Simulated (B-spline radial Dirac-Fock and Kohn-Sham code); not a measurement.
## Binding energies of Mt⁸⁵⁺

System: the Mt⁸⁵⁺ ion, configuration [Ar] 3d6 (predicted ground configuration); nuclear rms radius 6.0196 fm (A = 277).

Level of theory: Dirac-Fock energy differences between relaxed states, corrected for Breit and QED terms; an atomic code on a B-spline grid. No correlation. Energies are counted from the vacuum level.

All terms are in eV, carry their sign (relaxation lowers the binding energy) and add up to the binding energy; ⟨r⟩ is the mean radius of the orbital in the initial state.

```
  subshell  −ε (Koopmans)  relaxation    Breit  self-energy  vacuum polarisation  binding energy  ⟨r⟩ (bohr)
    K (1s)       186162.3      -62.02  -883.01      -715.94               237.74        184739.0       0.010
   L1 (2s)        43214.5      -18.45  -122.18      -135.66                45.09         42983.3       0.042
L2 (2p1/2)        42220.1      -24.30  -202.30       -27.75                10.32         41976.1       0.033
L3 (2p3/2)        32828.0      -16.15   -88.42       -13.11                -0.99         32709.3       0.046
   M1 (3s)        16221.2       -2.79   -29.84       -33.84                11.62         16166.4       0.109
M2 (3p1/2)        15787.4       -3.67   -48.21        -8.27                 3.07         15730.3       0.101
M3 (3p3/2)        13345.4       -2.22   -20.70        -4.57                -0.26         13317.6       0.121
 M4,5 (3d)        12514.0       -3.01   -15.22         0.39                -0.28         12495.9       0.108
```

For the deepest level, K (1s), the Breit terms make up -0.478 % of the binding energy, QED -0.259 % and orbital relaxation -0.034 %.

Going to the tabulated ground configuration of the next ion removes an electron from M4,5 (3d), computed at 12495.9 eV. NIST lists 12320 ± 220 eV as the ionisation energy of this species (theoretical), -175.90 eV from the computed value, within the stated uncertainty.
